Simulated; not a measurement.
Values are calculated unless marked as measured or tabulated.
Task: These are the eigenvalues of the occupied orbitals of an atom or ion with whole-number occupations (eV). Code: a radial shooting solver on a logarithmic mesh with Libxc functionals. Model: Dirac Kohn-Sham, PBE, spin-unpolarised, spherical densities, finite nucleus; Fermi nuclear charge, rms radius of each element as measured or else 0.836 A^(1/3) + 0.57 fm.

1s1/2: -135978.1
2s1/2: -26728.88
2p1/2: -25896.69
2p3/2: -20629.81
3s1/2: -7511.734
3p1/2: -7124.611
3p3/2: -5887.882
3d3/2: -5276.719
3d5/2: -5035.029
4s1/2: -2585.149
4p1/2: -2405.385
4p3/2: -2067.556
4d3/2: -1782.552
4d5/2: -1721.184
4f5/2: -1346.901
4f7/2: -1329.699
5s1/2: -1169.170
5p1/2: -1091.445
5p3/2: -987.4896

Which element is it, and in what charge state? The configuration may be excited. Open shells, if any, fill j = l - 1/2 first.

Result: Z = 98, californium, charge +30: Cf30+ in [Xe] 4f14. The list shows which subshells hold electrons but not how many an open one holds; the 1s level, -4997.1 hartree, gives Z - s = 100.0 by -(Z - s)^2/2, which with screening and relativity narrows Z to a few neighbours, and the depths of the outer levels then fix element, charge and occupations together.

The run behind this needed 0.13 s (wall time) on one thread (processor not recorded).
